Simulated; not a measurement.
# Nudged elastic band run: ClH7W

The input (input.yaml):

```yaml
crystal:
  periodic: [false, false, false]
  atoms:
    - { symbol: W, position_ang: [-0.584016, -0.590887, 0.290846] }
    - { symbol: H, position_ang: [0.012078, 0.001163, 1.769534] }
    - { symbol: H, position_ang: [1.005236, -0.212999, 0.156127] }
    - { symbol: H, position_ang: [-0.187051, 0.992704, 0.148816] }
    - { symbol: H, position_ang: [-1.755602, 0.297769, -0.549235] }
    - { symbol: H, position_ang: [0.291228, -1.776826, -0.543326] }
    - { symbol: H, position_ang: [-0.011115, -0.031838, -1.137542] }
    - { symbol: Cl, position_ang: [2.282866, 2.420809, 1.667428] }
    - { symbol: H, position_ang: [1.427473, 1.484705, 1.471453] }
basis:
  gaussian: { orbitals: def2-SVP }
hamiltonian:
  xc: { name: BHLYP }
  dispersion: d4
neb:
  order_check: false
  images: 7
  f_tol: 0.05
  max_iterations: 47
  final_atoms:
    - { symbol: W, position_ang: [0.59431828, 0.61571426, 0.28132187] }
    - { symbol: H, position_ang: [-0.58467624, -0.60712122, 1.02516164] }
    - { symbol: H, position_ang: [1.51247573, -0.50368769, 1.14298684] }
    - { symbol: H, position_ang: [-0.54738394, 1.49657571, 1.15252672] }
    - { symbol: H, position_ang: [-1.01027978, 0.41460312, -0.18055834] }
    - { symbol: H, position_ang: [0.43679733, -0.99230761, -0.18634578] }
    - { symbol: H, position_ang: [0.18675262, 0.20352616, -1.27351624] }
    - { symbol: Cl, position_ang: [2.11988569, 2.18981013, -0.38912307] }
    - { symbol: H, position_ang: [-0.22679269, -0.23251286, 1.70164736] }
  initial_path:
    images:
      - { positions_ang: [[-0.584016, -0.590887, 0.290846], [0.012078, 0.001163, 1.769534], [1.005236, -0.212999, 0.156127], [-0.187051, 0.992704, 0.148816], [-1.755602, 0.297769, -0.549235], [0.291228, -1.776826, -0.543326], [-0.011115, -0.031838, -1.137542], [2.282866, 2.420809, 1.667428], [1.427473, 1.484705, 1.471453]] }
      - { positions_ang: [[-0.43681257, -0.44257307, 0.21677802], [0.00309099, -0.00150289, 1.84323589], [1.185085, -0.15959057, 0.12169152], [-0.1386895, 1.1751129, 0.11272689], [-1.74546065, 0.22435244, -0.41923547], [0.21922111, -1.76202003, -0.41132234], [-0.00118169, -0.02082072, -1.28446467], [2.15274719, 2.2749297, 1.47000496], [1.24309713, 1.29671223, 1.6246862]] }
      - { positions_ang: [[-0.28960915, -0.29425913, 0.14271005], [-0.00589602, -0.00416877, 1.91693777], [1.364934, -0.10618213, 0.08725604], [-0.09032801, 1.35752179, 0.07663778], [-1.7353193, 0.15093587, -0.28923594], [0.14721421, -1.74721406, -0.27931869], [0.00875162, -0.00980343, -1.43138734], [2.02262838, 2.1290504, 1.27258192], [1.05872126, 1.10871946, 1.7779194]] }
      - { positions_ang: [[-0.14240572, -0.1459452, 0.06864207], [-0.01488303, -0.00683466, 1.99063966], [1.544783, -0.0527737, 0.05282055], [-0.04196651, 1.53993069, 0.04054867], [-1.72517795, 0.07751931, -0.15923641], [0.07520732, -1.73240808, -0.14731503], [0.01868493, 0.00121385, -1.57831], [1.89250957, 1.9831711, 1.07515889], [0.87434539, 0.92072669, 1.9311526]] }
      - { positions_ang: [[0.0047977, 0.00236874, -0.0054259], [-0.02387004, -0.00950055, 2.06434154], [1.72463201, 0.00063473, 0.01838507], [0.00639498, 1.72233959, 0.00445956], [-1.7150366, 0.00410274, -0.02923688], [0.00320043, -1.71760211, -0.01531137], [0.02861824, 0.01223114, -1.72523267], [1.76239075, 1.83729179, 0.87773585], [0.68996952, 0.73273392, 2.0843858]] }
      - { positions_ang: [[0.15217785, 0.15570512, 0.06626104], [-0.16407159, -0.15890571, 1.80454657], [1.67159294, -0.12544587, 0.29953551], [-0.13204975, 1.66589862, 0.29147635], [-1.53884739, 0.10672784, -0.06706724], [0.11159965, -1.53627849, -0.05806997], [0.06815183, 0.06005489, -1.61230356], [1.85176449, 1.92542138, 0.56102112], [0.46077897, 0.49142223, 1.98870119]] }
      - { positions_ang: [[0.29955799, 0.3090415, 0.13794798], [-0.30427314, -0.30831088, 1.54475159], [1.61855387, -0.25152648, 0.58068595], [-0.27049448, 1.60945765, 0.57849314], [-1.36265819, 0.20935293, -0.10489761], [0.21999888, -1.35495486, -0.10082858], [0.10768543, 0.10787865, -1.49937446], [1.94113822, 2.01355096, 0.24430639], [0.23158842, 0.25011053, 1.89301658]] }
      - { positions_ang: [[0.44693813, 0.46237788, 0.20963493], [-0.44447469, -0.45771605, 1.28495661], [1.5655148, -0.37760708, 0.8618364], [-0.40893921, 1.55301668, 0.86550993], [-1.18646898, 0.31197803, -0.14272797], [0.32839811, -1.17363123, -0.14358718], [0.14721902, 0.15570241, -1.38644535], [2.03051196, 2.10168054, -0.07240834], [0.00239787, 0.00879883, 1.79733197]] }
      - { positions_ang: [[0.59431828, 0.61571426, 0.28132187], [-0.58467624, -0.60712122, 1.02516164], [1.51247573, -0.50368769, 1.14298684], [-0.54738394, 1.49657571, 1.15252672], [-1.01027978, 0.41460312, -0.18055834], [0.43679733, -0.99230761, -0.18634578], [0.18675262, 0.20352616, -1.27351624], [2.11988569, 2.18981013, -0.38912307], [-0.22679269, -0.23251286, 1.70164736]] }
```

Launched with:

```bash
$ dft run input.yaml --threads 1 --pin off --max-ram 2048MiB --backend cpu --events-out ev --progress --plain --runs-dir out
```

Output, in part (warnings, iteration lines):

```
NEB end point (image 0): max|allowed force component| = 4.264e-3 eV/Å (the criterion of neb.relax_end_points is 1.000e-2)
NEB end point (image 8): max|allowed force component| = 1.419e-2 eV/Å (the criterion of neb.relax_end_points is 1.000e-2)
NEB iter   1: max|band force component| = 1.372e1 eV/Å  barrier→ = 6.4216 eV  barrier← = 9.0084 eV  Δτ_max = 0.2000 Å  (437 SCF iters)
NEB iter   2: max|band force component| = 4.955e0 eV/Å  barrier→ = 3.9819 eV  barrier← = 6.5687 eV  Δτ_max = 0.1870 Å  (316 SCF iters)
NEB iter   3: max|band force component| = 2.938e0 eV/Å  barrier→ = 2.2497 eV  barrier← = 4.8365 eV  Δτ_max = 0.1012 Å  (270 SCF iters)
NEB iter   4: max|band force component| = 2.089e0 eV/Å  barrier→ = 1.4139 eV  barrier← = 4.0007 eV  Δτ_max = 0.1022 Å  (250 SCF iters)
NEB iter   5: max|band force component| = 1.663e0 eV/Å  barrier→ = 1.1500 eV  barrier← = 3.7369 eV  Δτ_max = 0.1993 Å  (253 SCF iters)
NEB iter   6: max|band force component| = 1.652e0 eV/Å  barrier→ = 1.0127 eV  barrier← = 3.5995 eV  Δτ_max = 0.2000 Å  (263 SCF iters)
NEB iter   7: max|band force component| = 1.698e0 eV/Å  barrier→ = 1.0262 eV  barrier← = 3.6130 eV  Δτ_max = 0.1007 Å  (271 SCF iters)
NEB iter   8: max|band force component| = 1.205e0 eV/Å  barrier→ = 0.7168 eV  barrier← = 3.3036 eV  Δτ_max = 0.1028 Å  (249 SCF iters)
NEB iter   9: max|band force component| = 1.536e0 eV/Å  barrier→ = 0.5731 eV  barrier← = 3.1599 eV  Δτ_max = 0.1013 Å  (256 SCF iters)
NEB iter  10: max|band force component| = 1.343e0 eV/Å  barrier→ = 0.5150 eV  barrier← = 3.1019 eV  Δτ_max = 0.1018 Å  (256 SCF iters)
NEB iter  11: max|band force component| = 8.574e-1 eV/Å  barrier→ = 0.4991 eV  barrier← = 3.0859 eV  Δτ_max = 0.2000 Å  (253 SCF iters)
NEB iter  12: max|band force component| = 1.437e0 eV/Å  barrier→ = 0.5002 eV  barrier← = 3.0870 eV  Δτ_max = 0.1029 Å  (259 SCF iters)
NEB iter  13: max|band force component| = 8.850e-1 eV/Å  barrier→ = 0.5695 eV  barrier← = 3.1563 eV  Δτ_max = 0.1015 Å  (255 SCF iters)
NEB iter  14: max|band force component| = 6.104e-1 eV/Å  barrier→ = 0.5278 eV  barrier← = 3.1146 eV  Δτ_max = 0.1020 Å  (249 SCF iters)
NEB iter  15: max|band force component| = 5.889e-1 eV/Å  barrier→ = 0.4435 eV  barrier← = 3.0303 eV  Δτ_max = 0.1004 Å  (252 SCF iters)
NEB iter  16: max|band force component| = 6.313e-1 eV/Å  barrier→ = 0.3411 eV  barrier← = 2.9279 eV  Δτ_max = 0.1013 Å  (252 SCF iters)
NEB iter  17: max|band force component| = 5.181e-1 eV/Å  barrier→ = 0.2177 eV  barrier← = 2.8046 eV  Δτ_max = 0.0984 Å  (250 SCF iters)
NEB iter  18: max|band force component| = 3.549e-1 eV/Å  barrier→ = 0.1907 eV  barrier← = 2.7775 eV  CI = image 1  Δτ_max = 0.1040 Å  (249 SCF iters)
NEB iter  19: max|band force component| = 4.662e-1 eV/Å  barrier→ = 0.2631 eV  barrier← = 2.8499 eV  CI = image 1  Δτ_max = 0.1005 Å  (254 SCF iters)
NEB iter  20: max|band force component| = 5.607e-1 eV/Å  barrier→ = 0.3560 eV  barrier← = 2.9428 eV  CI = image 1  Δτ_max = 0.1021 Å  (251 SCF iters)
NEB iter  21: max|band force component| = 1.156e0 eV/Å  barrier→ = 0.4141 eV  barrier← = 3.0010 eV  CI = image 1  Δτ_max = 0.0506 Å  (255 SCF iters)
NEB iter  22: max|band force component| = 6.582e-1 eV/Å  barrier→ = 0.4241 eV  barrier← = 3.0109 eV  CI = image 1  Δτ_max = 0.0252 Å  (253 SCF iters)
NEB iter  23: max|band force component| = 6.662e-1 eV/Å  barrier→ = 0.4262 eV  barrier← = 3.0130 eV  CI = image 1  Δτ_max = 0.0252 Å  (258 SCF iters)
NEB iter  24: max|band force component| = 6.678e-1 eV/Å  barrier→ = 0.4241 eV  barrier← = 3.0109 eV  CI = image 1  Δτ_max = 0.0252 Å  (258 SCF iters)
NEB iter  25: max|band force component| = 6.679e-1 eV/Å  barrier→ = 0.4237 eV  barrier← = 3.0105 eV  CI = image 1  Δτ_max = 0.0251 Å  (253 SCF iters)
NEB iter  26: max|band force component| = 6.909e-1 eV/Å  barrier→ = 0.4432 eV  barrier← = 3.0300 eV  CI = image 1  Δτ_max = 0.0251 Å  (258 SCF iters)
NEB iter  27: max|band force component| = 6.799e-1 eV/Å  barrier→ = 0.4424 eV  barrier← = 3.0292 eV  CI = image 1  Δτ_max = 0.0503 Å  (252 SCF iters)
NEB iter  28: max|band force component| = 6.569e-1 eV/Å  barrier→ = 0.4376 eV  barrier← = 3.0244 eV  CI = image 1  Δτ_max = 0.1028 Å  (255 SCF iters)
NEB iter  29: max|band force component| = 1.509e0 eV/Å  barrier→ = 0.4418 eV  barrier← = 3.0286 eV  CI = image 1  Δτ_max = 0.0503 Å  (252 SCF iters)
NEB iter  30: max|band force component| = 1.422e0 eV/Å  barrier→ = 0.4406 eV  barrier← = 3.0274 eV  CI = image 1  Δτ_max = 0.1021 Å  (248 SCF iters)
NEB iter  31: max|band force component| = 1.065e0 eV/Å  barrier→ = 0.4239 eV  barrier← = 3.0107 eV  CI = image 1  Δτ_max = 0.2000 Å  (249 SCF iters)
NEB iter  32: max|band force component| = 1.603e0 eV/Å  barrier→ = 0.4444 eV  barrier← = 3.0312 eV  CI = image 1  Δτ_max = 0.1007 Å  (253 SCF iters)
NEB iter  33: max|band force component| = 9.030e-1 eV/Å  barrier→ = 0.4076 eV  barrier← = 2.9944 eV  CI = image 1  Δτ_max = 0.2000 Å  (256 SCF iters)
NEB iter  34: max|band force component| = 8.777e-1 eV/Å  barrier→ = 0.3078 eV  barrier← = 2.8946 eV  CI = image 1  Δτ_max = 0.1008 Å  (261 SCF iters)
NEB iter  35: max|band force component| = 1.131e0 eV/Å  barrier→ = 0.2404 eV  barrier← = 2.8272 eV  CI = image 1  Δτ_max = 0.1033 Å  (250 SCF iters)
NEB iter  36: max|band force component| = 1.290e0 eV/Å  barrier→ = 0.1731 eV  barrier← = 2.7599 eV  CI = image 1  Δτ_max = 0.2000 Å  (255 SCF iters)
NEB iter  37: max|band force component| = 1.607e0 eV/Å  barrier→ = 0.0884 eV  barrier← = 2.6753 eV  CI = image 3  Δτ_max = 0.2000 Å  (261 SCF iters)
NEB iter  38: max|band force component| = 1.763e0 eV/Å  barrier→ = 0.1037 eV  barrier← = 2.6905 eV  CI = image 2  Δτ_max = 0.2000 Å  (255 SCF iters)
NEB iter  39: max|band force component| = 1.333e0 eV/Å  barrier→ = 0.0627 eV  barrier← = 2.6495 eV  CI = image 1  Δτ_max = 0.1973 Å  (245 SCF iters)
NEB iter  40: max|band force component| = 5.526e-1 eV/Å  barrier→ = 0.0326 eV  barrier← = 2.6194 eV  CI = image 1  Δτ_max = 0.2000 Å  (250 SCF iters)
NEB iter  41: max|band force component| = 1.055e0 eV/Å  barrier→ = 0.0314 eV  barrier← = 2.6183 eV  CI = image 1  Δτ_max = 0.1017 Å  (248 SCF iters)
NEB iter  42: max|band force component| = 1.556e-1 eV/Å  barrier→ = 0.0312 eV  barrier← = 2.6180 eV  CI = image 1  Δτ_max = 0.1506 Å  (251 SCF iters)
NEB iter  43: max|band force component| = 2.464e-1 eV/Å  barrier→ = 0.0315 eV  barrier← = 2.6183 eV  CI = image 1  Δτ_max = 0.0749 Å  (245 SCF iters)
NEB iter  44: max|band force component| = 3.037e-1 eV/Å  barrier→ = 0.0332 eV  barrier← = 2.6200 eV  CI = image 1  Δτ_max = 0.0375 Å  (255 SCF iters)
NEB iter  45: max|band force component| = 2.028e-1 eV/Å  barrier→ = 0.0334 eV  barrier← = 2.6202 eV  CI = image 1  Δτ_max = 0.0375 Å  (240 SCF iters)
NEB iter  46: max|band force component| = 1.169e-1 eV/Å  barrier→ = 0.0333 eV  barrier← = 2.6201 eV  CI = image 1  Δτ_max = 0.0375 Å  (243 SCF iters)
NEB iter  47: max|band force component| = 7.465e-2 eV/Å  barrier→ = 0.0332 eV  barrier← = 2.6200 eV  CI = image 1  Δτ_max = 0.0748 Å  (238 SCF iters)
Error: NEB band did not converge after 47 iterations: max|band force component| = 7.46e-2 eV/Å (threshold 5.0e-2); raise `neb.max_iterations` in a new run, which can start from the last band evaluated (`neb.initial_path`, with `crystal.atoms` and `neb.final_atoms` set to its first and last images), …
```

It did not converge within its limit. The band didn't meet its force threshold, so its energies are provisional: the largest band force was still 0.07 eV/Å, and over the last iterations the top stayed at 0.03 eV. Neighbouring images lie up to 2.2 Å apart, so the band is torn or far too coarse. The orbitals stay closed-shell, which can raise the energy where a bond breaks towards radicals; this wasn't checked here.

Final band (atoms are numbered from 1 in the order of the input):

```json
{"image": "0", "path coordinate (Å)": "0.00", "energy (eV)": "0.000", "Cl8–H9 (Å)": "1.28", "W1–Cl8 (Å)": "4.38", "W1–H9 (Å)": "3.12"}
{"image": "1", "path coordinate (Å)": "2.16", "energy (eV)": "0.033", "Cl8–H9 (Å)": "1.28", "W1–Cl8 (Å)": "4.66", "W1–H9 (Å)": "3.52"}
{"image": "2", "path coordinate (Å)": "4.39", "energy (eV)": "-0.476", "Cl8–H9 (Å)": "1.28", "W1–Cl8 (Å)": "4.18", "W1–H9 (Å)": "3.25"}
{"image": "3", "path coordinate (Å)": "6.62", "energy (eV)": "-0.815", "Cl8–H9 (Å)": "2.08", "W1–Cl8 (Å)": "2.50", "W1–H9 (Å)": "2.24"}
{"image": "4", "path coordinate (Å)": "8.85", "energy (eV)": "-1.874", "Cl8–H9 (Å)": "2.56", "W1–Cl8 (Å)": "2.30", "W1–H9 (Å)": "2.47"}
{"image": "5", "path coordinate (Å)": "11.08", "energy (eV)": "-2.151", "Cl8–H9 (Å)": "3.34", "W1–Cl8 (Å)": "2.24", "W1–H9 (Å)": "3.96"}
{"image": "6", "path coordinate (Å)": "13.31", "energy (eV)": "-1.260", "Cl8–H9 (Å)": "3.39", "W1–Cl8 (Å)": "2.33", "W1–H9 (Å)": "3.72"}
{"image": "7", "path coordinate (Å)": "15.53", "energy (eV)": "-1.952", "Cl8–H9 (Å)": "4.71", "W1–Cl8 (Å)": "2.28", "W1–H9 (Å)": "2.96"}
{"image": "8", "path coordinate (Å)": "17.76", "energy (eV)": "-2.587", "Cl8–H9 (Å)": "3.97", "W1–Cl8 (Å)": "2.29", "W1–H9 (Å)": "1.85"}
```

Time of the run: 21 min on 1 thread of Arm Neoverse V2, on a shared host, peak memory 0.18 GiB.
